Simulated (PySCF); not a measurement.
# Telling isomers of C₅H₁₀N₂OSi apart by NMR

Calculated, not measured (PySCF 2.14.0 with density-fitted response routines): geometry from PBE0-D3(BJ)/def2-SVP, shielding tensors at PBE0/pcSseg-1 (GIAO). Non-relativistic Hamiltonian, gas phase, single conformer, averaged over atoms made equivalent by symmetry, fast rotation or ring inversion.

Chemical shifts δ = σref − σ; ¹H, ¹³C against TMS, all at this level. Where no couplings were computed, multiplicities follow the n + 1 count of equivalent neighbours, and m marks all less simple cases (inequivalent or close neighbours, rings, F or P nearby). Shifts are as computed. Against solution values, carbons near 30 ppm lie about +2 ppm off and those near 130 ppm about +5 ppm. Of 1211 compounds with measured shifts, 218 miss one by over three times the rms of a fit or turn the order of signals round; such compounds aren't used in these exercises. OH and NH positions are gas-phase values without hydrogen bonding to other molecules.

(1) Tabulate the signals of `CN[Si@@H](N)c1ccco1`, `CCO[SiH2]n1ccnc1` and their relative energies.

(2) What is the quickest way to tell CN[Si@@H](N)c1ccco1 from CCO[SiH2]n1ccnc1?

## Answers

(1) 
```tsv
SMILES	carbon types	δC	δH	E rel. (kcal/mol)
CN[Si@@H](N)c1ccco1	1×C 3×CH 1×CH3	159.0, 151.2, 130.3, 115.8, 31.5	7.55 (m, 1H), 7.08 (m, 1H), 6.53 (m, 1H), 5.16 (s, 1H), 2.84 (s, 3H), 1.04 (br s, 2H), 0.32 (br s, 1H)	11.1
CCO[SiH2]n1ccnc1	3×CH 1×CH2 1×CH3	144.0, 139.1, 124.0, 61.2, 19.4	7.40 (m, 1H), 7.36 (m, 1H), 7.09 (m, 1H), 5.20 (s, 2H), 3.41 (q, 2H), 1.26 (t, 3H)	0.0
```

Energies are electronic energies at PBE0/pcSseg-1 on these geometries, without zero-point or thermal terms, each for the one conformer computed, which needn't be the lowest.

(2) Both give the same number of carbon signals, but DEPT or the intensities differ. The first has a substituted aromatic carbon next to the ring oxygen (C) at 159.0 ppm, the second an sp3 CH2 bonded to O at 61.2 ppm. Their most deshielded carbons lie at 159.0 and 144.0 ppm.

Of two timed runs behind this (PBE0/pcSseg-1 NMR shielding; inputs of 19 atoms), the shorter took 65 s of wall time and the longer 75 s, on one thread of AMD EPYC or Arm Neoverse N1. The hosts were shared with other jobs.
